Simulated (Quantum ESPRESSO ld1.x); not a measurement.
Question: No+, 101 electrons, occupied as [Rn] 5f14 6d1 (not the ground configuration). All-electron calculation, scalar-relativistic Kohn-Sham, LDA (Slater exchange, Perdew-Zunger correlation), spin-polarised, spherical densities, point nucleus; open shells are filled with parallel spins first. Program: ld1.x of Quantum ESPRESSO 7.5. Some entries of the table are withheld. Estimate them.

orbital  occ.  eigenvalue (Ry)  r(max) (bohr)
1s down     1         -11052.1         0.0066
1s up       1         -11052.1         0.0066
2s up       1         -2153.58          0.041
2s down     1         -2153.58          0.041
2p up       3         -1709.21          0.036
2p down     3         -1709.21          0.036
3s down     1         -560.987          0.116
3s up       1         -560.987          0.116
3p down     3         -440.660          0.122
3p up       3         -440.660          0.122
3d up       5         -353.777          0.101
3d down     5         -353.776          0.101
4s up       1         -151.191          0.259
4s down     1         -151.191          0.259
4p up       3         -112.136          0.282
4p down     3         -112.136          0.282
4d up       5         -79.0487          0.284
4d down     5         -79.0484          0.284
4f up       7         -45.9916          0.242
4f down     7         -45.9914          0.242
5s up       1         -35.3135          0.523
5s down     1         -35.3133          0.523
5p down     3         -22.6833          0.589
5p up       3         -22.6833          0.589
5d up       5         -11.2321          0.654
5d down     5         -11.2321          0.654
6s up       1              (1)           1.09
6s down     1              (2)           1.09
6p up       3              (3)           1.35
6p down     3              (4)           1.35
5f up       7         -0.90257          0.786
5f down     7         -0.89706          0.786
6d up       1         -0.44699           2.26
6d down     0         -0.40717           2.22

Answer: 
(1) 6s up eigenvalue (Ry): -5.19339
(2) 6s down eigenvalue (Ry): -5.18618
(3) 6p up eigenvalue (Ry): -2.37397
(4) 6p down eigenvalue (Ry): -2.35623

Time and hardware: the calculation behind this took 2.5 s of wall time on one thread (processor not recorded).
